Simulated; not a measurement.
Reactions of `BOB1CO1`.

Isolated molecules relaxed with PBE0-D4/def2-TZVP; ΔE leaves out vibrations. CBS: MP2 limit from def2 TZ/QZ plus the TZ coupled-cluster correction, frozen cores. This one scheme is used for every species. For Se outer-core shells are correlated without core-valence functions, which leaves a few kJ/mol of doubt a bond. Scalar relativity is left out up to krypton. One conformer a species, not always the lowest. Close contacts that the SMILES don't draw, and that count in the energies: O···B 1.66 Å in `BC(O)O`; B···O 1.72 Å in `BOC(B)O`.

| reaction | CCSD/CBS(def2) (kJ/mol) | MP2/CBS(def2) (kJ/mol) | HF/CBS(def2) (kJ/mol) | CCSD(T)/CBS(def2) (kJ/mol) |
| --- | --- | --- | --- | --- |
| `BOB1CO1` + H₂S → `SB1CO1` + `BO` | 24 | 15 | 44 | 20 |
| `BOB1CO1` + `F[SiH2]O[SiH3]` → `B[SiH2]O[SiH2]F` + `OB1CO1` | 144 | 149 | 162 | 143 |
| `BOB1CO1` + `C#CC[SiH3]` → `BC([SiH3])C#C` + `OB1CO1` | 100 | 94 | 122 | 97 |
| `BOB1CO1` + `BC(O)O` → `BOC(B)O` + `OB1CO1` | -4 | -4 | -4 | -3 |
| `BOB1CO1` + `C[SeH]` → `C[Se]B1CO1` + `BO` | 24 | 12 | 53 | 19 |
| `BOB1CO1` + `N=C(F)S` → `B/N=C(/F)S` + `OB1CO1` | 9 | 2 | 24 | 7 |
| `BOB1CO1` + `N[SiH](O)F` → `NB1CO1` + `BO[SiH](O)F` | -48 | -49 | -50 | -48 |
| `BOB1CO1` + `C[Si](F)([SiH3])S` → `[SiH3]B1CO1` + `BO[Si](C)(F)S` | -18 | -19 | -17 | -18 |
| `BOB1CO1` + `BC(O)O` → `BB1CO1` + `BOC(O)O` | 106 | 121 | 85 | 110 |
| `BOB1CO1` + `OB[SiH3]` → `BOB[SiH3]` + `OB1CO1` | 9 | 9 | 7 | 10 |

Largest T1 diagnostic: 0.016, for `BB1CO1`.

Wall-clock times of runs on species here (3 to 12 atoms): PBE0-D4/def2-TZVP relaxation (25 runs), 0.6 s to 3.1 min each on 2 to 4 threads, plus one NVIDIA H100 GPU for one of the runs; PBE0-D4/def2-TZVP vibrational analysis (19 runs), 2.9 s to 2.1 min each on 2 to 4 threads. They ran on various AMD EPYC, Arm Neoverse and Intel Xeon processors (where recorded). Some hosts and some GPUs were shared with other jobs. The program was a development build.
